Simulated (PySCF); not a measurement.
PySCF job for B(H)(Cl)2(NH3) (BCl2H4N), SMILES ClBCl.N (of its parts, which are bonded in the computed structure), neutral, multiplicity 1, TDDFT-CAM-B3LYP/def2-SVPD. Coordinates come from a B3LYP-D3(BJ)/def2-SVP optimisation.

```python
import numpy as np
from pyscf import gto, scf, dft, tdscf

mol = gto.M(
    atom='''
    B    -0.54914247    0.21091784   -0.00000000
    H    -1.74655749    0.37478015   -0.00000000
    Cl    0.07949185   -0.56768013    1.55516710
    Cl    0.07949185   -0.56768013   -1.55516710
    N     0.13144013    1.69170085   -0.00000000
    H     1.15253209    1.59566759   -0.00000000
    H    -0.14153297    2.21709084    0.83594652
    H    -0.14153297    2.21709084   -0.83594652
    ''',
    basis='def2-SVPD',
    charge=0,
    spin=0,
    symmetry=True,
    max_memory=1600,
    verbose=4,
)
mf = dft.RKS(mol, xc='cam-b3lyp').density_fit(auxbasis='def2-universal-jkfit')
mf.grids.level = 3
mf.conv_tol = 1e-9
mf.max_cycle = 100
mf.kernel()
mf.grids = dft.Grids(mol).set(level=1).build(with_non0tab=True)  # coarser grid for the response kernel
td = tdscf.TDDFT(mf)
td.singlet = True
td.nstates = 10
td.conv_tol = 1e-4
td.kernel(x0=td.get_init_guess(mf, 15))
td.analyze()
tt = tdscf.TDA(mf)
tt.singlet = False
tt.nstates = 4
tt.conv_tol = 1e-4
tt.kernel(x0=tt.get_init_guess(mf, 9))
tt.analyze(verbose=3)
```

Program output:

```
PySCF version 2.14.0

[INPUT] verbose = 4
[INPUT] num. atoms = 8
[INPUT] num. electrons = 50
[INPUT] charge = 0
[INPUT] spin (= nelec alpha-beta = 2S) = 0
[INPUT] symmetry True subgroup None
[INPUT] Mole.unit = angstrom
[INPUT] Symbol           X                Y                Z      unit          X                Y                Z       unit  Magmom
[INPUT]  1 B     -0.549142470000   0.210917840000   0.000000000000 AA   -1.037728871667   0.398576952385   0.000000000000 Bohr   0.0
[INPUT]  2 H     -1.746557490000   0.374780150000   0.000000000000 AA   -3.300515316908   0.708231840423   0.000000000000 Bohr   0.0
[INPUT]  3 Cl     0.079491850000  -0.567680130000   1.555167100000 AA    0.150217825635  -1.072759972057   2.938839896934 Bohr   0.0
[INPUT]  4 Cl     0.079491850000  -0.567680130000  -1.555167100000 AA    0.150217825635  -1.072759972057  -2.938839896934 Bohr   0.0
[INPUT]  5 N      0.131440130000   1.691700850000   0.000000000000 AA    0.248385847477   3.196851291194   0.000000000000 Bohr   0.0
[INPUT]  6 H      1.152532090000   1.595667590000   0.000000000000 AA    2.177969999873   3.015374730945   0.000000000000 Bohr   0.0
[INPUT]  7 H     -0.141532970000   2.217090840000   0.835946520000 AA   -0.267458550896   4.189694480882   1.579709977583 Bohr   0.0
[INPUT]  8 H     -0.141532970000   2.217090840000  -0.835946520000 AA   -0.267458550896   4.189694480882  -1.579709977583 Bohr   0.0

nuclear repulsion = 199.24255515098
point group symmetry = Cs
symmetry origin: [4.53534270e-09 5.66917848e-09 0.00000000e+00]
symmetry axis x: [ 1.00000000e+00  6.98243119e-10 -1.83576081e-18]
symmetry axis y: [ 6.98243119e-10 -1.00000000e+00  6.26504942e-18]
symmetry axis z: [1.83576081e-18 6.26504942e-18 1.00000000e+00]
num. orbitals of irrep A' = 75
num. orbitals of irrep A" = 51
number of shells = 54
number of NR pGTOs = 190
number of NR cGTOs = 126
basis = def2-SVPD
ecp = {}


[settings echo left out]
init E= -1002.37892655328
HOMO (A') = -0.353198645649733  LUMO (A') = 0.0069613044924095  gap/eV = 9.80045
cycle= 1 E= -1002.12799823072  delta_E= 0.251  |g|= 0.357  |ddm|= 3.55
HOMO (A") = -0.302318960365027  LUMO (A') = -0.0199271347964309  gap/eV = 7.68427
cycle= 2 E= -1002.15363785767  delta_E= -0.0256  |g|= 0.289  |ddm|= 1.17
HOMO (A') = -0.338301665261874  LUMO (A') = -0.001253347912332  gap/eV = 9.17155
cycle= 3 E= -1002.17500806106  delta_E= -0.0214  |g|= 0.0439  |ddm|= 0.445
HOMO (A') = -0.34661826697709  LUMO (A') = 0.00119499872815121  gap/eV = 9.46448
cycle= 4 E= -1002.17546698952  delta_E= -0.000459  |g|= 0.018  |ddm|= 0.101
HOMO (A') = -0.344759746331926  LUMO (A') = 0.00247551571413718  gap/eV = 9.44875
cycle= 5 E= -1002.17555070915  delta_E= -8.37e-05  |g|= 0.00402  |ddm|= 0.0264
HOMO (A') = -0.344666137981568  LUMO (A') = 0.00219266380799166  gap/eV = 9.43851
cycle= 6 E= -1002.17555469  delta_E= -3.98e-06  |g|= 0.00139  |ddm|= 0.0059
HOMO (A') = -0.344794020216696  LUMO (A') = 0.00219684950792054  gap/eV = 9.44210
cycle= 7 E= -1002.17555524416  delta_E= -5.54e-07  |g|= 0.00033  |ddm|= 0.00243
HOMO (A') = -0.344760728681612  LUMO (A') = 0.00219022932628166  gap/eV = 9.44102
cycle= 8 E= -1002.17555528267  delta_E= -3.85e-08  |g|= 5.69e-05  |ddm|= 0.000649
HOMO (A') = -0.34476380506565  LUMO (A') = 0.00219177022786621  gap/eV = 9.44114
cycle= 9 E= -1002.17555528431  delta_E= -1.64e-09  |g|= 1.5e-05  |ddm|= 0.000239
HOMO (A') = -0.344764370468183  LUMO (A') = 0.00219196988402848  gap/eV = 9.44116
cycle= 10 E= -1002.1755552844  delta_E= -8.78e-11  |g|= 3.35e-06  |ddm|= 4.78e-05
HOMO (A') = -0.344764122143862  LUMO (A') = 0.00219195974590747  gap/eV = 9.44116
Extra cycle  E= -1002.17555528441  delta_E= -4.09e-12  |g|= 2.02e-06  |ddm|= 1.2e-05
converged SCF energy = -1002.17555528441
tot grids = 32824


******** <class 'pyscf.tdscf.rks.TDDFT'> for <class 'pyscf.df.df_jk.DFSymAdaptedRKS'> ********
nstates = 10 singlet
deg_eia_thresh = 1.000e-03
wfnsym = None
conv_tol = 0.0001
eigh lindep = 1e-12
eigh level_shift = 0
eigh max_cycle = 100


Excitation energies (eV)
[6.78222141 6.91993001 7.35726642 7.55145252 8.22516698 8.25293408
 8.36642809 8.49203405 8.51329199 8.56750439]

** Singlet excitation energies and oscillator strengths **
Excited State   1:   A'      6.78222 eV    182.81 nm  f=0.0314
      25 -> 26        0.69294
Excited State   2:   A"      6.91993 eV    179.17 nm  f=0.0128
      24 -> 26        0.69081
Excited State   3:   A"      7.35727 eV    168.52 nm  f=0.0008
      23 -> 26        0.67405
      25 -> 28       -0.15138
Excited State   4:   A'      7.55145 eV    164.19 nm  f=0.1006
      22 -> 26       -0.68268
Excited State   5:   A'      8.22517 eV    150.74 nm  f=0.0457
      23 -> 30       -0.17416
      24 -> 28       -0.10380
      24 -> 30        0.15658
      25 -> 27        0.30333
      25 -> 29        0.48094
      25 -> 31       -0.24150
      25 -> 37       -0.10307
Excited State   6:   A"      8.25293 eV    150.23 nm  f=0.0217
      22 -> 30       -0.10032
      23 -> 29       -0.10664
      24 -> 27        0.27927
      24 -> 29        0.37794
      24 -> 31       -0.25189
      25 -> 28       -0.28409
      25 -> 30        0.24137
Excited State   7:   A'      8.36643 eV    148.19 nm  f=0.1303
      25 -> 27       -0.61047
      25 -> 29        0.28244
Excited State   8:   A"      8.49203 eV    146.00 nm  f=0.0144
      23 -> 26        0.11733
      24 -> 27       -0.18093
      24 -> 29        0.28951
      25 -> 28        0.51587
      25 -> 30        0.25501
Excited State   9:   A"      8.51329 eV    145.64 nm  f=0.0446
      23 -> 27        0.12444
      23 -> 29        0.15036
      23 -> 31       -0.11688
      24 -> 27        0.52297
      24 -> 29       -0.16969
      24 -> 31       -0.14858
      25 -> 28        0.27492
Excited State  10:   A'      8.56750 eV    144.71 nm  f=0.0314
      22 -> 27        0.17013
      22 -> 29        0.23835
      22 -> 31       -0.16508
      23 -> 30       -0.14165
      24 -> 28        0.48060
      24 -> 30       -0.26441
      25 -> 29        0.10425

** Transition electric dipole moments (AU) **
state          X           Y           Z        Dip. S.      Osc.
  1         0.2258      0.3714      0.0000      0.1890      0.0314
  2        -0.0000      0.0000      0.2744      0.0753      0.0128
  3         0.0000      0.0000     -0.0658      0.0043      0.0008
  4        -0.0949     -0.7314      0.0000      0.5440      0.1006
  5        -0.4314      0.2013      0.0000      0.2266      0.0457
  6         0.0000     -0.0000     -0.3278      0.1074      0.0217
  7        -0.7924      0.0894      0.0000      0.6359      0.1303
  8         0.0000     -0.0000     -0.2635      0.0694      0.0144
  9         0.0000     -0.0000     -0.4623      0.2137      0.0446
 10        -0.0490     -0.3836      0.0000      0.1496      0.0314

** Transition velocity dipole moments (imaginary part, AU) **
state          X           Y           Z        Dip. S.      Osc.
  1         0.0533      0.0936     -0.0000      0.0116      0.0310
  2        -0.0000     -0.0000      0.0681      0.0046      0.0122
  3        -0.0000     -0.0000     -0.0214      0.0005      0.0011
  4        -0.0287     -0.2033     -0.0000      0.0421      0.1013
  5        -0.1318      0.0589      0.0000      0.0208      0.0459
  6         0.0000     -0.0000     -0.1022      0.0104      0.0229
  7        -0.2412      0.0255     -0.0000      0.0588      0.1275
  8         0.0000     -0.0000     -0.0838      0.0070      0.0150
  9        -0.0000     -0.0000     -0.1420      0.0202      0.0430
 10        -0.0147     -0.1224     -0.0000      0.0152      0.0322

** Transition magnetic dipole moments (imaginary part, AU) **
state          X           Y           Z
  1        -0.0000     -0.0000      0.1896
  2         0.5918      0.4378     -0.0000
  3         0.6052     -0.5895     -0.0000
  4        -0.0000     -0.0000      0.2499
  5         0.0000      0.0000      0.7249
  6        -0.4042     -0.4806     -0.0000
  7         0.0000      0.0000      0.1687
  8         0.1991      0.1439     -0.0000
  9        -0.1257      0.3716     -0.0000
 10         0.0000     -0.0000      0.0017


******** <class 'pyscf.tdscf.rks.TDA'> for <class 'pyscf.df.df_jk.DFSymAdaptedRKS'> ********
nstates = 4 triplet
deg_eia_thresh = 1.000e-03
wfnsym = None
conv_tol = 0.0001
eigh lindep = 1e-12
eigh level_shift = 0
eigh max_cycle = 100


Excitation energies (eV)
[6.6352784  6.85564844 7.22032433 7.36934311]

** Triplet excitation energies and oscillator strengths **
Excited State   1:   A'      6.63528 eV    186.86 nm  f=0.0000
Excited State   2:   A"      6.85565 eV    180.85 nm  f=0.0000
Excited State   3:   A"      7.22032 eV    171.72 nm  f=0.0000
Excited State   4:   A'      7.36934 eV    168.24 nm  f=0.0000
```

The run converged.

Cost: about 2.9 core-minutes (a rough figure).
